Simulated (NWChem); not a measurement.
Species: C2H9BO; SMILES of its parts BC.CO

```xyz
13

B      0.7421    -0.7892    -0.3190
H      0.8830    -0.5341    -1.5072
H      1.7786    -1.1142     0.2446
C     -0.5447    -1.6648     0.0656
H     -0.7230    -1.7513     1.1537
H     -0.3673    -2.6945    -0.2898
H     -1.4889    -1.3406    -0.4062
C     -0.5372     1.5463    -0.1759
O      0.5313     0.7474     0.3205
H     -1.5146     1.0930     0.0454
H     -0.4011     1.5994    -1.2622
H     -0.4713     2.5547     0.2564
H      0.4791     0.6618     1.2814
```
Atoms are numbered in this order, from 1.

All runs: NWChem. STO-3G and 3-21G are far too small for this property and stand as cheap habits. All runs use the structure optimised with PBE0/def2-SVP. GIAO values for the isolated, static molecule; σ is the absolute isotropic shielding, δ = σ(reference) − σ with the isolated reference molecule computed at the same levels (11B: boron trifluoride, 13C: tetramethylsilane, 1H: tetramethylsilane, 17O: water).

For level BHandHLYP/pcSseg-1:

```
Property                  Result
------------------------  ------
δ B1 (ppm)                  -3.3
δ H2 (ppm)                  3.19
δ C4 (ppm)                   3.2
δ C8 (ppm)                  54.2
δ O9 (ppm)                  29.0
δ H10 (rotor mean) (ppm)    3.57
δ H13 (ppm)                 1.39
```

Question: What are these values for level Hartree-Fock/STO-3G?

Answer: The δ B1 (ppm) comes out as 1.4, the δ H2 (ppm) is 2.17 and the δ C4 (ppm) is 7.4. The δ C8 (ppm) comes out as 52.8 and the δ O9 (ppm) comes out as -38.5. The δ H10 (rotor mean) (ppm) comes out as 2.79 and the δ H13 (ppm) is 0.17.
